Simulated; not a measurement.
Consider the substitution at a C–Ge bond: `BS[CH2][GeH3]` + NH₃ → `BSCN` + GeH₄.

Computed with an electronic-structure code on PBE0-D4/def2-TZVP structures; ΔE is electronic, products minus reactants. CCSD(T)/CBS is the MP2 limit (def2-TZVPP, def2-QZVPP) plus CCSD(T) − MP2 in def2-TZVPP, frozen cores. This one scheme is used for every species. Functionals use def2-TZVPP. For Ge outer-core shells are correlated without core-valence functions, which leaves a few kJ/mol of doubt a bond. Scalar relativity is left out up to krypton. One conformer a species, not always the lowest.

Is it downhill or uphill in electronic energy at CCSD(T)/CBS, and by how much? (An estimate is asked.)

Computed: Uphill: ΔE = +15.9 kcal/mol.

What do these levels give: r2SCAN-D4, ωB97M-V, B2PLYP, CCSD/def2-TZVPP, CCSD(T)/def2-TZVPP, MP2/def2-QZVPP? (An estimate is asked.)

The calculation gave: r2SCAN-D4 14.0, ωB97M-V 13.9, B2PLYP 13.8, CCSD/def2-TZVPP 14.6, CCSD(T)/def2-TZVPP 15.1, MP2/def2-QZVPP 17.0 kcal/mol.

Largest T1 diagnostic among the species: 0.013.

In def2-TZVPP, CCSD(T) changes the Hartree–Fock value by +4.1 kcal/mol (the triples alone add +0.5 kcal/mol) and MP2 changes it by +5.6 kcal/mol. The D4 term adds +1.2 kcal/mol with B3LYP and +0.7 kcal/mol with PBE0; it sums over pairs of atoms, weighted by their polarisabilities, and B3LYP, whose exchange is more repulsive, gets the larger term.

B3LYP here is the variant with VWN-RPA as its local correlation; programs differ in this.

Wall times of runs on species here (4 to 11 atoms): PBE0-D4/def2-TZVPP single point (4 runs), 0.46 to 3.4 s each; CCSD(T)/def2-TZVPP single point (4 runs), 1.6 s to 2.4 min each. They ran on 2 to 4 threads of various AMD EPYC and Arm Neoverse processors (where recorded). Some hosts were shared, so the times are rough. The program was a development build.
